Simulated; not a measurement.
Input:

Input:
```yaml
crystal:
  periodic: [false, false, false]
  atoms:
    - {symbol: Cr, position_ang: [-0.37149477, -0.18847541, -0.30198861]}
    - {symbol: O, position_ang: [0.98086396, 0.39835005, 0.78342565]}
    - {symbol: H, position_ang: [1.06896287, 1.33660947, 0.98032153]}
basis:
  gaussian:
    orbitals: def2-TZVPP
hamiltonian:
  xc: pbe
magnetization: {spin_polarized: true, initial_magnetization: 5}
correlation: {method: rpa, electrons: outside_noble_gas}
```

Problem. What final total energy does it print?

Solution. -1119.38568 Eh (RPA@PBE/def2-TZVPP). The basis has 109 functions.

The spin state was set by rule; other spins were not relaxed.
